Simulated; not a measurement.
Neutral dubnium, 105 electrons, occupied as [Rn] 5f14 6d3 7s2. Method: Dirac Kohn-Sham, PBEsol, spin-unpolarised, spherical densities, point nucleus; open shells fill j = l - 1/2 first; computed with a radial shooting solver on a logarithmic mesh with Libxc functionals.

Normalised radial functions P(r) = r R(r) (large component), r in bohr:

```
   r/bohr * 6d3/2 (the largest magnitude, 0.687, reaches the edge; | marks zero)
 0.001236                             *
 0.001688                             *
 0.002325                             *
 0.003201                             *
 0.004373                             *
 0.006023                             *
 0.008228                             *
  0.01133                             *
  0.01548                             |*
  0.02132                             |*
  0.02936                             | *
  0.04011                             |   *
  0.05523                             |    *
  0.07546                             |     *
   0.1039                             |  *
   0.1431                           * |
   0.1955                      *      |
   0.2692                       *     |
   0.3678                             |   *
   0.5065                             |           *
   0.6975                             |     *
   0.9529                    *        |
    1.312      *                      |
    1.793  *                          |
    2.469      *                      |
    3.373             *               |
    4.645                    *        |
    6.397                         *   |
    8.739                            *|
```

6d3/2: eigenvalue -3.223 eV, 3 radial nodes at r = 0.126, 0.328, 0.801 bohr, <r> = 2.46 bohr, 90 % of the charge inside 3.95 bohr.

Cost: the run behind this took 0.27 s on one thread (processor not recorded).
